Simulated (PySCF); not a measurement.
Harmonic spectrum computed at PBE0 in the def2-TZVP basis family (core potentials from Rb on, PySCF, no spin–orbit coupling):

```json
{"symmetry": "πu", "ω (cm⁻¹)": "112", "IR (km/mol, summed over degenerate members)": "31.9"}
{"symmetry": "σg+", "ω (cm⁻¹)": "779", "IR (km/mol, summed over degenerate members)": "0.0"}
{"symmetry": "σu+", "ω (cm⁻¹)": "853", "IR (km/mol, summed over degenerate members)": "15.6"}
```

Task: Which molecule gave it? In each, all ligands are bound to the one heavy central atom.
A. RuO₂⁺ (doublet)
B. BiO₂⁺ (singlet)
C. AtO₂⁺ (singlet)
D. IO₂⁺ (singlet)
E. SbO₂⁺ (singlet)

Result: B. It has D∞h symmetry with Bi–O 1.842 Å (×2).

Timing: 5 timed runs behind this (inputs of 3 atoms) needed 7.5 to 17 s of wall time each (median 14 s), on 2 to 4 threads of AMD EPYC 7R43 (Zen 3) or AMD EPYC 9B45 (Zen 5), where recorded. Some hosts were shared, so the times are rough.
